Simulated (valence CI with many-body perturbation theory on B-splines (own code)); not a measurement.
E1 line list for Db LXXIV

Calculated by valence CI with perturbative core correlation (CI+MBPT): four valence electrons over a frozen Dirac-Fock core [Ar] 3d10, a basis of 11 s, 11 p, 9 d, 7 f, 5 g, 2 h, 1 i functions for each j, with the one-electron correlation potential Σ1 (screened to all orders), the two-electron term Σ2, the three-electron term Σ3, Breit, model QED; selected single and double excitations, second order for the rest (own B-spline code, finite nucleus).

The last digits are not significant, and no measured levels were compared; by estimate large intervals hold to a few tenths of a per cent, small ones and those within an open d or f shell to about a per cent.

Lines 101 to 150 of 254 in falling wavelength, among levels below 144.60 Ry, chosen from the strongest by gf and those to the six lowest levels. Wavelengths and rates use the calculated energies. Electric multipoles are in the length gauge, E1 and E2 with the static RPA response of the core. Weak lines are less certain than strong ones. Lines between different terms over intervals too small for the method are left out, as are lines whose strength nearly cancels. The highest levels of a list are the least certain.

Levels are named by their leading jj configuration (3d3/2^4 stands for four electrons in 3d with j = 3/2), which in mixed levels can hold well under half, so a name can repeat and another be missing. Letters in brackets count levels of one name in rising energy.

| λ vac (Å) | Upper | Lower | A (s⁻¹) | S (a.u.) with core polarisation | S without |
| --- | --- | --- | --- | --- | --- |
| 30.34 | (4s 4p1/2 4p3/2 4d5/2) J=2 [d] | (4s 4p1/2 4p3/2^2) J=1 [b] | 1.83e+12 | 1.26e-01 | 1.31e-01 |
| 30.34 | (4s 4p1/2 4p3/2 4d5/2) J=2 [b] | (4s 4p1/2 4p3/2^2) J=3 | 3.21e+11 | 2.21e-02 | 2.31e-02 |
| 30.28 | (4s 4p1/2 4p3/2 4d5/2) J=3 [d] | (4s 4p1/2 4p3/2^2) J=2 [b] | 2.26e+12 | 2.17e-01 | 2.26e-01 |
| 30.26 | (4s 4p1/2 4p3/2 4d5/2) J=1 [b] | (4s 4p1/2 4p3/2^2) J=0 | 9.47e+11 | 3.89e-02 | 4.04e-02 |
| 30.18 | (4s 4p1/2 4p3/2 4d5/2) J=3 [a] | (4s 4p1/2 4p3/2^2) J=2 [a] | 1.72e+12 | 1.63e-01 | 1.69e-01 |
| 30.07 | (4s 4p1/2 4p3/2 4d5/2) J=2 [d] | (4s 4p1/2 4p3/2^2) J=2 [b] | 2.91e+11 | 1.95e-02 | 2.03e-02 |
| 30.05 | (4s 4p1/2 4p3/2 4d5/2) J=2 [d] | (4s 4p1/2 4p3/2^2) J=1 [a] | 7.12e+11 | 4.77e-02 | 4.97e-02 |
| 29.74 | (4s 4p1/2 4p3/2 4d5/2) J=4 [c] | (4s 4p1/2 4p3/2^2) J=3 | 1.51e+12 | 1.77e-01 | 1.84e-01 |
| 29.74 | (4s^2 4p3/2 4d5/2) J=3 | (4s^2 4p3/2^2) J=2 | 3.00e+12 | 2.73e-01 | 2.84e-01 |
| 29.68 | (4s 4p1/2 4p3/2 4d5/2) J=3 [b] | (4s 4p1/2 4p3/2^2) J=2 [a] | 4.91e+11 | 4.43e-02 | 4.61e-02 |
| 29.65 | (4s 4p1/2^2 4f5/2) J=2 | (4s 4p1/2^2 4d3/2) J=2 | 1.53e+11 | 9.86e-03 | 1.03e-02 |
| 29.61 | (4s 4p1/2^2 4d5/2) J=2 | (4s 4p1/2^2 4p3/2) J=2 | 2.07e+11 | 1.33e-02 | 1.38e-02 |
| 29.55 | (4s 4p1/2 4p3/2 4d5/2) J=1 [a] | (4s 4p1/2 4p3/2^2) J=2 [a] | 2.13e+11 | 8.13e-03 | 8.47e-03 |
| 29.49 | (4s 4p1/2^2 4f5/2) J=3 | (4s 4p1/2^2 4d3/2) J=2 | 1.07e+12 | 9.46e-02 | 9.83e-02 |
| 29.32 | (4s^2 4p3/2 4d5/2) J=1 | (4s^2 4p3/2^2) J=2 | 2.06e+11 | 7.70e-03 | 8.02e-03 |
| 29.30 | (4s^2 4p1/2 4f5/2) J=3 | (4s^2 4p1/2 4d3/2) J=2 | 1.11e+12 | 9.66e-02 | 1.00e-01 |
| 29.17 | (4s 4p1/2^2 4f5/2) J=2 | (4s 4p1/2^2 4d3/2) J=1 | 1.12e+12 | 6.83e-02 | 7.10e-02 |
| 28.91 | (4s 4p1/2 4p3/2 4d5/2) J=3 [c] | (4s 4p1/2 4p3/2^2) J=2 [a] | 6.07e+11 | 5.07e-02 | 5.27e-02 |
| 28.66 | (4s 4p1/2 4p3/2 4d5/2) J=3 [d] | (4s 4p1/2 4p3/2^2) J=3 | 1.51e+11 | 1.23e-02 | 1.28e-02 |
| 28.52 | (4s^2 4p1/2 4f5/2) J=2 | (4s^2 4p1/2 4d3/2) J=2 | 1.62e+11 | 9.24e-03 | 9.62e-03 |
| 27.80 | (4s^2 4p3/2^2) J=2 | (4s 4p1/2^2 4p3/2) J=1 | 1.91e+09 | 1.01e-04 | 1.06e-04 |
| 26.87 | (4s^2 4p3/2^2) J=0 | (4s 4p1/2^2 4p3/2) J=1 | 3.57e+09 | 3.42e-05 | 3.57e-05 |
| 26.45 | (4s^2 4p3/2^2) J=2 | (4s 4p1/2^2 4p3/2) J=2 | 1.27e+09 | 5.78e-05 | 6.03e-05 |
| 26.42 | (4s^2 4p1/2 4f7/2) J=3 | (4s^2 4p1/2 4d3/2) J=2 | 1.01e+07 | 6.45e-07 | 6.71e-07 |
| 25.29 | (4s^2 4p1/2 4f5/2) J=2 | (4s 4p1/2^2 4p3/2) J=1 | 8.72e+10 | 3.48e-03 | 3.63e-03 |
| 24.73 | (4s^2 4p1/2 4f5/2) J=3 | (4s 4p1/2^2 4p3/2) J=2 | 6.04e+08 | 3.15e-05 | 3.29e-05 |
| 24.17 | (4s^2 4p1/2 4f5/2) J=2 | (4s 4p1/2^2 4p3/2) J=2 | 3.88e+07 | 1.35e-06 | 1.42e-06 |
| 22.65 | (4s^2 4p1/2 4f7/2) J=3 | (4s 4p1/2^2 4p3/2) J=2 | 2.38e+08 | 9.55e-06 | 9.86e-06 |
| 15.79 | (4p1/2^2 4p3/2^2) J=2 | (4s^2 4p1/2 4d3/2) J=2 | 2.30e+08 | 2.24e-06 | 2.31e-06 |
| 15.13 | (4s 4p1/2 4p3/2^2) J=2 [a] | (4s^2 4p1/2 4p3/2) J=2 | 3.65e+10 | 3.12e-04 | 3.27e-04 |
| 15.11 | (4s 4p1/2 4p3/2 4d5/2) J=2 [a] | (4s^2 4p1/2 4d5/2) J=2 | 1.96e+12 | 1.67e-02 | 1.74e-02 |
| 15.09 | (4s 4p1/2 4p3/2 4d3/2) J=1 [a] | (4s^2 4p1/2 4d3/2) J=2 | 1.49e+11 | 7.58e-04 | 7.92e-04 |
| 15.07 | (4s 4p1/2 4p3/2 4d3/2) J=2 [a] | (4s^2 4p1/2 4d3/2) J=2 | 5.29e+11 | 4.47e-03 | 4.67e-03 |
| 15.01 | (4s 4p1/2 4p3/2^2) J=2 [a] | (4s^2 4p1/2 4p3/2) J=1 | 3.53e+12 | 2.95e-02 | 3.08e-02 |
| 14.99 | (4s 4p1/2 4p3/2 4d3/2) J=3 [a] | (4s^2 4p1/2 4d3/2) J=2 | 2.74e+11 | 3.18e-03 | 3.32e-03 |
| 14.87 | (4s 4p1/2 4p3/2 4d5/2) J=3 [b] | (4s^2 4p1/2 4d5/2) J=3 | 2.21e+12 | 2.51e-02 | 2.62e-02 |
| 14.86 | (4s 4p1/2 4p3/2^2) J=3 | (4s^2 4p1/2 4p3/2) J=2 | 2.91e+12 | 3.29e-02 | 3.44e-02 |
| 14.79 | (4s 4p1/2 4p3/2 4d5/2) J=4 [b] | (4s^2 4p1/2 4d5/2) J=3 | 1.96e+12 | 2.82e-02 | 2.95e-02 |
| 14.76 | (4s 4p1/2 4p3/2 4d5/2) J=2 [b] | (4s^2 4p1/2 4d5/2) J=3 | 2.19e+12 | 1.74e-02 | 1.82e-02 |
| 14.75 | (4p1/2^2 4p3/2^2) J=2 | (4s 4p1/2^2 4p3/2) J=1 | 6.81e+12 | 5.39e-02 | 5.63e-02 |
| 14.67 | (4s 4p1/2 4p3/2 4d5/2) J=3 [c] | (4s^2 4p1/2 4d5/2) J=3 | 4.14e+11 | 4.52e-03 | 4.73e-03 |
| 14.65 | (4p1/2^2 4p3/2 4d3/2) J=2 | (4s 4p1/2^2 4d3/2) J=2 | 2.27e+12 | 1.77e-02 | 1.84e-02 |
| 14.63 | (4s 4p1/2 4p3/2 4d5/2) J=3 [c] | (4s^2 4p1/2 4d5/2) J=2 | 1.34e+13 | 1.45e-01 | 1.51e-01 |
| 14.62 | (4s 4p1/2 4p3/2 4d5/2) J=4 [c] | (4s^2 4p1/2 4d5/2) J=3 | 7.70e+12 | 1.07e-01 | 1.12e-01 |
| 14.58 | (4s 4p1/2 4p3/2^2) J=0 | (4s^2 4p1/2 4p3/2) J=1 | 6.64e+12 | 1.02e-02 | 1.06e-02 |
| 14.55 | (4s 4p1/2 4p3/2 4d5/2) J=1 [b] | (4s^2 4p1/2 4d5/2) J=2 | 5.04e+12 | 2.30e-02 | 2.40e-02 |
| 14.55 | (4s 4p1/2 4p3/2 4d3/2) J=1 [d] | (4s^2 4p1/2 4d3/2) J=1 | 8.24e+12 | 3.75e-02 | 3.92e-02 |
| 14.54 | (4p1/2^2 4p3/2 4d3/2) J=2 | (4s 4p1/2^2 4d3/2) J=1 | 2.87e+12 | 2.17e-02 | 2.27e-02 |
| 14.53 | (4s 4p1/2 4p3/2 4d3/2) J=2 [b] | (4s^2 4p1/2 4d3/2) J=2 | 8.64e+12 | 6.55e-02 | 6.84e-02 |
| 14.51 | (4p1/2^2 4p3/2^2) J=0 | (4s 4p1/2^2 4p3/2) J=1 | 1.20e+13 | 1.81e-02 | 1.89e-02 |

The run behind this took 3.6 min (wall time) on one thread of Arm Neoverse V1. The host was shared, so the time is rough.
